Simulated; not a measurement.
The protactinium ion Pa2+, 89 electrons, occupied as [Rn] 5f2 6d1.

Method: non-relativistic Kohn-Sham, BLYP, spin-unpolarised, spherical densities, point nucleus; relativity is left out, which matters for an element this heavy; computed with a radial shooting solver on a logarithmic mesh with Libxc functionals.

Energy parts (hartree):
| part | energy |
|---|---|
| total | -25011.5324 |
| kinetic | 25007.2575 |
| electron-nucleus | -59294.1939 |
| Hartree | 9703.5037 |
| exchange-correlation | -428.0997 |

Orbitals (lengths in bohr, moments of r in powers of bohr):
orbital  occ.  eigenvalue (hartree)      <r^2>
1s          2             -3609.227  0.0003689
2s          2             -624.6441   0.005671
2p          6             -604.1063   0.004165
3s          2             -156.9706    0.03424
3p          6             -146.9515    0.03126
3d         10             -128.2273    0.02368
4s          2             -39.53682     0.1548
4p          6             -34.93741     0.1557
4d         10             -26.36895     0.1552
4f         14             -14.52438     0.1482
5s          2              -8.90063     0.6631
5p          6              -7.14272     0.7270
5d         10              -4.08816     0.9216
6s          2              -1.70999      3.286
6p          6              -1.22093      4.163
5f          2              -0.73959      2.246
6d          1              -0.54050      8.469

The highest occupied level is 6d at -14.708 eV. Summed over all electrons, <r^2> = 64.81 bohr^2, which gives a Langevin (diamagnetic) susceptibility term of -51.3 x 10^-6 cm^3/mol. The electron density at the nucleus is 5.438e+05 e/bohr^3. The density falls to 0.001 e/bohr^3 at r = 4.09 bohr. For comparison, the ionisation energy in NIST's Atomic Spectra Database is 18.6 eV (semi-empirical). In exact Kohn-Sham theory the highest level is minus the ionisation energy, but local and semilocal functionals leave it too shallow, through self-interaction and a potential that decays too fast; potentials with the right tail come closer.

Beside tabulated values, note that spin-unpolarised runs miss the spin-polarisation part of the exchange energy of open shells.

Cost: the calculation behind this took 0.14 s on one thread (processor not recorded).
